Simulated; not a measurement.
Mc, 115 electrons, occupied as [Rn] 5f14 6d9 7s2 7p3 7d1 (a chosen configuration; the ground configuration is not known). Method: non-relativistic Kohn-Sham, TPSS, spin-unpolarised, spherical densities, point nucleus; meta-GGA in the generalised Kohn-Sham scheme; relativity is left out, which matters for an element this heavy; computed with a radial shooting solver on a logarithmic mesh with Libxc functionals.

Normalised radial functions P(r) = r R(r), r in bohr:

```
   r/bohr * 5f, o 6p, + 7d (the largest magnitude, 1.43, reaches the edge; | marks zero, & curves that meet)
 0.000621                             &
 0.001045                             &
 0.001771                             &
 0.002979                             &
 0.005051                             &o
 0.008496                             & o
   0.0144                             &  o
  0.02423                             &    o
  0.04075                             |& o
   0.0691                         o   |+   *
   0.1162                         o   +            *
   0.1971                            +|       o     *
   0.3315                    *    o   |+
    0.562  *                   o      |+
   0.9453               *          +  |                   o
    1.603                           *+|           o
    2.696                             *o   +
    4.571                             &      +
    7.689                             &     +
    13.04                             &  +
    21.93                             &+
```

5f: eigenvalue -150.51 eV, 1 radial node at r = 0.284 bohr, <r> = 0.630 bohr, 90 % of the charge inside 0.936 bohr. 6p: eigenvalue -83.865 eV, 4 radial nodes at r = 0.0514, 0.138, 0.301, 0.634 bohr, <r> = 1.16 bohr, 90 % of the charge inside 1.64 bohr. 7d: eigenvalue -0.544 eV, 4 radial nodes at r = 0.119, 0.294, 0.661, 1.72 bohr, <r> = 7.01 bohr, 90 % of the charge inside 11.8 bohr.

The run behind this took 0.23 s (wall time) on one thread (processor not recorded).
